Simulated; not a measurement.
`O[SiH2][CH2][GeH3]` + H–F → `F[SiH2][CH2][GeH3]` + H₂O at 600 K and 1 bar (ligand exchange at the Si–O bond).

Isolated molecules relaxed with PBE0-D4/def2-TZVP; ΔE leaves out vibrations. CCSD(T)/CBS adds triple-zeta CCSD(T) − MP2 to the extrapolated MP2 energy (def2 sets, frozen cores). This one scheme is used for every species. For Ge outer-core shells are correlated without core-valence functions, which leaves a few kJ/mol of doubt a bond. Scalar relativity is left out up to krypton. One conformer a species, not always the lowest.

```json
{"species": "`O[SiH2][CH2][GeH3]`", "CCSD(T)/CBS energy (Eh)": "-2483.27897", "H − E (kJ/mol)": "283.8", "S (J/(mol·K))": "473.7"}
{"species": "H–F", "CCSD(T)/CBS energy (Eh)": "-100.39570", "H − E (kJ/mol)": "42.3", "S (J/(mol·K))": "194.0"}
{"species": "`F[SiH2][CH2][GeH3]`", "CCSD(T)/CBS energy (Eh)": "-2507.31330", "H − E (kJ/mol)": "249.2", "S (J/(mol·K))": "459.3"}
{"species": "H₂O", "CCSD(T)/CBS energy (Eh)": "-76.37941", "H − E (kJ/mol)": "76.8", "S (J/(mol·K))": "212.8"}
```

H − E and S are ideal-gas, rigid-rotor, harmonic terms from PBE0-D4/def2-TZVP, for one conformer and one mirror image of each species. 1 Eh = 2625.50 kJ/mol, R = 8.31446 J/(mol·K).

By hand: ΔE, ΔH, ΔS and ΔG.

ΔE = (-2507.31330) + (-76.37941) − (-2483.27897) − (-100.39570) = -0.01804 Eh = -47.4 kJ/mol. Δ(H − E) = 249.2 + 76.8 − 283.8 − 42.3 = -0.1, so ΔH = -47.5 kJ/mol. ΔS = 459.3 + 212.8 − 473.7 − 194.0 = 4.4 J/(mol·K). ΔG = -47.5 − 600 × (4.4)/1000 = -50.1 kJ/mol.

By hand: the equilibrium constant, and the temperature at which ΔG would vanish if ΔH and ΔS stayed fixed.

log₁₀ K = −ΔG/(RT ln 10) = 4.4. ΔH and −TΔS have one sign here, so there is no such temperature.

The number of gas molecules stays the same, so ΔS is small and ΔH decides. A doubt of 5 kJ/mol in ΔE shifts log₁₀ K by 0.4 here. Other conformers and mirror images would add mixing entropy, several J/(mol·K) or more a flexible species. Modes under 60 cm⁻¹, often nearly free rotors, make the harmonic entropy too high. These are equilibria of isolated gas molecules and say nothing of rates. Largest T1 diagnostic: 0.011 (customary marks: 0.02 for closed shells, 0.045 for open ones).

ΔS is within the doubt of such terms, so its sign, and with it that verdict, could turn.

Wall times of runs on species here (2 to 12 atoms): PBE0-D4/def2-TZVP relaxation (4 runs), 0.76 to 78 s each; PBE0-D4/def2-TZVP vibrational analysis (4 runs), 0.8 s to 4.9 min each. They ran on 2 to 4 threads (processor not recorded). The program was a development build.
